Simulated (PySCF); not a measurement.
# Computed structure and properties of Gd(NC)3

System: Gd(NC)3 (singlet in the valence; each metal's 4f electrons, 7 of them, lie in its core potential, out of spins and levels); start: template (D3h). Method: PySCF 2.14.0, RKS r2SCAN, Gd lcecp-1-SVP with ECP53, N def2-SVP, C def2-SVP; non-relativistic Hamiltonian with scalar-relativistic core potentials where named; density fitting; no spin-orbit coupling.

Input of the relaxation:

```python
mol = gto.M(atom='''
Gd    -0.00000     0.00000    -0.00000
N      2.35522    -0.00002    -0.00000
C      3.53522    -0.00003    -0.00000
N     -1.17759     2.03969    -0.00000
C     -1.76758     3.06160    -0.00000
N     -1.17763    -2.03967     0.00000
C     -1.76763    -3.06157     0.00000''',
    basis={'Gd': 'lcecp-1-SVP', 'N': 'def2-SVP', 'C': 'def2-SVP'},
    ecp={'Gd': 'lcecp-1-SVP'},
    charge=0, spin=0)
mf = dft.RKS(mol, xc='R2SCAN')
mf.grids.atom_grid = (50, 194)  # f atoms: unpruned, at least (60, 302)
mf = mf.density_fit()  # fitting sets: Gd AutoAux, N def2-universal-JKFIT, C def2-universal-JKFIT
mf.conv_tol = 1e-08; mf.max_cycle = 55
mf.kernel(dm0)  # dm0: converged density of the start geometry
# quasi-Newton relaxation in Cartesian coordinates to a largest gradient under 0.00045 Eh/bohr, steps kept in the point group
```

Run from Python with OMP_NUM_THREADS=2; the lines above give its settings. Where DIIS fails, smearing, a level shift and second-order steps follow.
It took 18 s on 2 threads of AMD EPYC 9R45 96-Core Processor (Zen 5), with other jobs on the host, from the converged density of the start.

Course of the relaxation:

```tsv
step	energy above end (eV)	largest force component within the symmetry (eV/Å)
0	0.3227	2.652
1	0.1154	1.449
2	0.0013	0.292
3	0.0000	0.016
4	0.0000	0.000
```

Relaxed geometry (D3h):

```xyz
7

Gd    0.0000    0.0000    0.0000
N     2.2317    0.0000    0.0000
C     3.4228    0.0000    0.0000
N    -1.1158    1.9327    0.0000
C    -1.7114    2.9643    0.0000
N    -1.1159   -1.9327    0.0000
C    -1.7114   -2.9642    0.0000
```

```
    contact      Å
Gd1–N2 (NC)  2.232
Gd1–N4 (NC)  2.232
Gd1–N6 (NC)  2.232
```

On the finer grid (75, 302):

```
HOMO                                                          : -7.55 eV
LUMO                                                          : -3.86 eV
Dipole about the centre of mass                               : 0.00 D
Set of Mulliken populations of Gd1 outside the core potential : s 2.21, p 6.24, d 1.10, f 0.05
D3(BJ) dispersion energy (not in the energies)                : -0.057 eV
```

```csv
atom,Mulliken (e),Löwdin (e),spin (e)
Gd1,1.40,0.90,0.00
N2,-0.37,-0.25,0.00
C3,-0.10,-0.05,0.00
N4,-0.37,-0.25,0.00
C5,-0.10,-0.05,0.00
N6,-0.37,-0.25,0.00
C7,-0.10,-0.05,0.00
```

The 4f levels lie in the core potential and are missing. Their spin isn't counted.

No frequency check is given for this geometry.

Taking off one NC (charge -1, singlet; the rest: singlet) in vacuum, both parts rigid, costs 8.86 eV; the small basis without counterpoise inflates it. Most of it is the attraction of opposite charges; other ways to part are cheaper, and one spin state was tried for the rest.

Rigid scan of NC along the line from its metal:

```json
{"distance to N2 (Å)": "1.93", "energy (eV)": "0.933"}
{"distance to N2 (Å)": "2.03", "energy (eV)": "0.359"}
{"distance to N2 (Å)": "2.13", "energy (eV)": "0.078"}
{"distance to N2 (Å)": "2.23", "energy (eV)": "0.000"}
{"distance to N2 (Å)": "2.33", "energy (eV)": "0.060"}
{"distance to N2 (Å)": "2.43", "energy (eV)": "0.213"}
{"distance to N2 (Å)": "2.63", "energy (eV)": "0.671"}
{"distance to N2 (Å)": "2.93", "energy (eV)": "1.480"}
{"distance to N2 (Å)": "3.33", "energy (eV)": "2.472"}
{"distance to N2 (Å)": "3.83", "energy (eV)": "3.399"}
```

One start shape was tried, so this needn't be the lowest isomer.

An lcecp potential fixes the number of 4f electrons, so in runs with it no electron can move into or out of that shell.
